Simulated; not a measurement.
Q: The mendelevium ion Md15+, 86 electrons, occupied as [Hg] 5f6 (the NIST ground configuration). Method: scalar-relativistic Kohn-Sham, BLYP, spin-polarised, spherical densities, finite nucleus; open shells are filled with parallel spins first (spin-orbit coupling, left out, can overturn this in heavy ions); Fermi nuclear charge, rms radius 5.89 fm (estimated from 0.836 A^(1/3) + 0.57 fm); computed with a radial shooting solver on a logarithmic mesh with Libxc functionals. Some entries of the table are withheld. Estimate them.

orbital,occ.,eigenvalue (hartree),<r^2> (bohr^2)
1s down,1,-5384.435,0.0001987
1s up,1,-5384.434,0.0001987
2s up,1,-1053.558,0.002931
2s down,1,-1053.556,0.002930
2p up,3,-845.1052,0.002774
2p down,3,-845.1036,0.002774
3s up,1,-281.7338,0.01882
3s down,1,-281.6845,0.01882
3p up,3,-225.0686,0.02105
3p down,3,-225.0158,0.02105
3d up,5,-182.8050,0.01769
3d down,5,-182.7631,0.01769
4s up,1,-83.32620,0.08508
4s down,1,-83.29557,0.08510
4p up,3,-64.86883,0.1022
4p down,3,-64.84326,0.1021
4d up,5,-48.76037,0.1103
4d down,5,-48.73124,0.1102
4f up,7,-32.60222,0.1035
4f down,7,-32.55547,0.1033
5s up,1,-27.31578,0.3408
5s down,1,-27.17018,0.3392
5p up,3,-21.29410,(1)
5p down,3,-21.11410,(2)
5d up,5,-15.60333,0.5560
5d down,5,-15.40315,0.5545
6s up,1,(3),1.260
6s down,1,(4),1.273
5f up,6,-10.13293,0.7956
5f down,0,-9.92829,0.8009

A: 
(1) 5p up <r^2> (bohr^2): 0.4347
(2) 5p down <r^2> (bohr^2): 0.4328
(3) 6s up eigenvalue (hartree): -11.58609
(4) 6s down eigenvalue (hartree): -11.41403

Timing: the calculation behind this took 0.33 s (wall time) on one thread (processor not recorded).
